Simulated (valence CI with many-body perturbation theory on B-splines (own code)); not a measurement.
# Rf XCIX: input, log and results

Computed by configuration interaction combined with many-body perturbation theory (CI+MBPT): four valence electrons over a frozen Dirac-Fock core [He], radial functions for each j: 5 s, 5 p, 3 d, 2 f, with the one-electron correlation potential Σ1 (screened to all orders), the two-electron term Σ2, the three-electron term Σ3, Breit, model QED; selected single and double excitations, second order for the rest, scaled by the run's own slope (own B-spline code, finite nucleus).

Command, and the settings that its task file holds:

```sh
python run_cv.py task.json out
```

```
atom Rf  Z=104  mass_number=267  rms_radius_fm=5.9532
core [He]
valence 2s2 2p2
avg = 1
basis = S
breit = 1
cap = 10000
capref = 1200
cscale = 1
de = 0.0
dress = 0
eps = 2e-08
extrap = 1
h = 0.27
hh = 1
l2 = 3
lcore = 6
maxit = 60
n2 = 5
natural = 0
nlev = 20
nno = [2, 2, 1, 1, 0]
nroot = 26
nsp = [3, 3, 2, 1, 0]
pt2 = 1
qed = 1
rpa = 1
s1 = 1
s2 = 1
s3 = 1
screen = 1
tol = 2e-05
whole = 1
```

It took 5.5 s on 1 thread of Intel(R) Xeon(R) Platinum 8259CL CPU @ 2.50GHz (Skylake/Cascade Lake) (shared host).

Log. The first blocks belong to the next ion, which gives the ionisation energy. Fields: 2J, parity (1 odd), roots, reference size, generating configurations, candidates as configurations/state functions, variational space P, stored matrix elements, Davidson steps; e2 is the range of second-order energies in hartree. The first line gives the box (bohr), its intervals, the orbitals and the steps of their self-consistent field. Window is the range of levels sought, series limit the energy at which the first omitted orbital would enter, core excitation an estimate of the first excitation out of the core, left out the lowest levels not solved, and shifts from estimates the range by which levels moved from their first estimate, all in cm⁻¹.

```
rmax 0.6 intervals 50 orbitals 25 references ['2s2 2p2', '2s 2p3', '2p4'] scf 2 t 0.5
2J=1 par=1 roots 2 ref 40 generators 2 cand 315/441 P 258/375 nnz 0 it 0
2J=1 par=1 roots 2 ref 40 generators 2 cand 89/106 P 272/393 nnz 0 it 0
   second order: generators 2 cand 75/88 e2 -0.00000 -0.00000
reference levels 448, estimated 144, window 198250947 1/cm; series limit 295338128, core excitation 1038158403
2J=0 par=0 roots 6 ref 28 generators 6 cand 159/194 P 1284/1828 nnz 0 it 3
2J=0 par=0 roots 6 ref 28 generators 6 cand 97/110 P 1307/1862 nnz 0 it 4
   second order: generators 11 cand 455/719 e2 -0.00000 -0.00000
2J=2 par=0 roots 5 ref 58 generators 5 cand 675/1838 P 1158/3364 nnz 1.2e+06 it 4
2J=2 par=0 roots 5 ref 58 generators 6 cand 510/1400 P 1239/3642 nnz 1.3e+06 it 4
   second order: generators 9 cand 740/2469 e2 -0.00000 -0.00000
2J=4 par=0 roots 5 ref 64 generators 5 cand 483/1836 P 1087/3372 nnz 1.2e+06 it 4
2J=4 par=0 roots 5 ref 64 generators 6 cand 429/1942 P 1158/3666 nnz 1.5e+06 it 4
   second order: generators 8 cand 706/3379 e2 -0.00000 -0.00000
2J=4 par=1 roots 5 ref 67 generators 4 cand 481/1824 P 1072/3437 nnz 1.3e+06 it 4
2J=4 par=1 roots 5 ref 67 generators 4 cand 247/948 P 1143/3749 nnz 1.5e+06 it 3
   second order: generators 6 cand 449/2280 e2 -0.00000 -0.00000
2J=2 par=1 roots 7 ref 62 generators 7 cand 779/2336 P 1255/3432 nnz 1.2e+06 it 4
2J=2 par=1 roots 7 ref 62 generators 8 cand 586/1850 P 1330/3739 nnz 1.4e+06 it 4
   second order: generators 10 cand 691/2428 e2 -0.00000 -0.00000
2J=6 par=1 roots 2 ref 47 generators 2 cand 380/1779 P 991/3086 nnz 1e+06 it 4
2J=6 par=1 roots 2 ref 47 generators 2 cand 251/1238 P 1047/3426 nnz 1.3e+06 it 4
   second order: generators 3 cand 304/1933 e2 -0.00000 -0.00000
2J=0 par=1 roots 4 ref 24 generators 5 cand 325/414 P 1153/1685 nnz 0 it 3
2J=0 par=1 roots 4 ref 24 generators 5 cand 248/289 P 1203/1765 nnz 0 it 4
   second order: generators 9 cand 455/627 e2 -0.00000 -0.00000
left out: unestimated 287558067, estimated 221628849, shifts from estimates -1 to 1
operators 0.1
```

The Davidson iterations converged. The settings are bad on purpose, so the numbers may not be properties of the ion.

No measured spectrum was set against this ion. As an estimate, large intervals hold to a few tenths of a per cent, small ones and those within an open d or f shell to about a per cent.

```
Valence energy                            : -6437.542 hartree
Ionisation energy                         : 42654 eV (NIST: 42700 ± 500 eV (theoretical))
Reference configurations for the orbitals : 2s2 2p2, 2s 2p3, 2p4
Radial orbitals                           : 25
Box radius                                : 0.5896 bohr
Largest variational space                 : 3749
Lowest levels                             : (2s^2 2p1/2^2) J=0 0, (2s^2 2p1/2 2p3/2) J=1 7466, (2s^2 2p1/2 2p3/2) J=2 7478, (2s 2p1/2^2 2p3/2) J=2 8002, (2s 2p1/2^2 2p3/2) J=1 8148, (2s^2 2p3/2^2) J=2 15032, (2s^2 2p3/2^2) J=0 15139, (2s 2p1/2 2p3/2^2) J=2 [a] 15440, (2s 2p1/2 2p3/2^2) J=3 15482, (2s 2p1/2 2p3/2^2) J=0 15614, (2s 2p1/2 2p3/2^2) J=1 [a] 15649, (2s 2p1/2 2p3/2^2) J=2 [b] 15649, (2s 2p1/2 2p3/2^2) J=1 [b] 15657, (2p1/2^2 2p3/2^2) J=2 16216 eV
```

Levels are named by their leading jj configuration (3d3/2^4 stands for four electrons in 3d with j = 3/2), which in mixed levels can hold well under half, so a name can repeat and another be missing. Letters in brackets count levels of one name in rising energy.
